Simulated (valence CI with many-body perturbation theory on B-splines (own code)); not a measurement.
## Th⁵⁸⁺: what each term of the Hamiltonian does

Computed by relativistic CI+MBPT: four valence electrons over a frozen Dirac-Fock core [Ar] 3d10, radial functions for each j: 11 s, 11 p, 9 d, 7 f, 5 g, 2 h, 1 i, with the one-electron correlation potential Σ1 (screened to all orders), the two-electron term Σ2, the three-electron term Σ3, Breit, model QED; selected single and double excitations, second order for the rest (own B-spline code, finite nucleus).

The last digits are not significant, and no measured levels were compared; by estimate large intervals hold to a few tenths of a per cent, small ones and those within an open d or f shell to about a per cent.

Each rung adds one term. CI alone is the Dirac-Coulomb CI over the frozen core; QED comes last and gives the full result, which names the levels. Energies are above (4s^2 4p1/2^2) J=0 on the same rung, in eV.

Levels are named by their leading jj configuration (3d3/2^4 stands for four electrons in 3d with j = 3/2), which in mixed levels can hold well under half, so a name can repeat and another be missing. Letters in brackets count levels of one name in rising energy.

```csv
Level,CI alone
(4s^2 4p1/2 4p3/2) J=1,272.47
(4s^2 4p1/2 4p3/2) J=2,278.24
(4s 4p1/2^2 4p3/2) J=2,413.75
(4s 4p1/2^2 4p3/2) J=1,433.56
(4s^2 4p1/2 4d3/2) J=2,484.83
(4s^2 4p1/2 4d3/2) J=1,511.26
(4s^2 4p1/2 4d5/2) J=2,555.91
(4s^2 4p3/2^2) J=2,555.02
(4s^2 4p1/2 4d5/2) J=3,557.20
(4s^2 4p3/2^2) J=0,567.22
(4s 4p1/2^2 4d3/2) J=1,627.59
(4s 4p1/2^2 4d3/2) J=2,632.97
(4s 4p1/2 4p3/2^2) J=2 [a],680.34
(4s 4p1/2 4p3/2^2) J=3,692.83
(4s 4p1/2^2 4d5/2) J=3,695.16
(4s 4p1/2 4p3/2^2) J=0,700.09
```

(1) What do these energies become with core correlation, Breit and QED?

(2) How does the ionisation energy move along the ladder, and which term matters most?

## Answers

(1) (4s^2 4p1/2 4p3/2) J=1 270.42 (-2.044); (4s^2 4p1/2 4p3/2) J=2 276.02 (-2.223); (4s 4p1/2^2 4p3/2) J=2 411.06 (-2.693); (4s 4p1/2^2 4p3/2) J=1 430.23 (-3.333); (4s^2 4p1/2 4d3/2) J=2 481.00 (-3.830); (4s^2 4p1/2 4d3/2) J=1 506.29 (-4.967); (4s^2 4p1/2 4d5/2) J=2 550.77 (-5.144); (4s^2 4p3/2^2) J=2 550.80 (-4.225); (4s^2 4p1/2 4d5/2) J=3 552.05 (-5.142); (4s^2 4p3/2^2) J=0 562.94 (-4.280); (4s 4p1/2^2 4d3/2) J=1 623.26 (-4.335); (4s 4p1/2^2 4d3/2) J=2 628.47 (-4.494); (4s 4p1/2 4p3/2^2) J=2 [a] 675.81 (-4.530); (4s 4p1/2 4p3/2^2) J=3 687.83 (-4.994); (4s 4p1/2^2 4d5/2) J=3 689.49 (-5.667); (4s 4p1/2 4p3/2^2) J=0 695.37 (-4.713).

(2) CI alone 3948.9, + Σ1 3951.0, + Σ2 3951.5, + Σ3 3951.4, + Breit 3945.0, + QED 3944.7 eV. The largest step is Breit, -6.4 eV. NIST lists 3943 ± 6 eV (theoretical).

Cost: the calculation behind this took 3.4 min (wall time) on one thread of Arm Neoverse V1. The host was shared with other jobs.
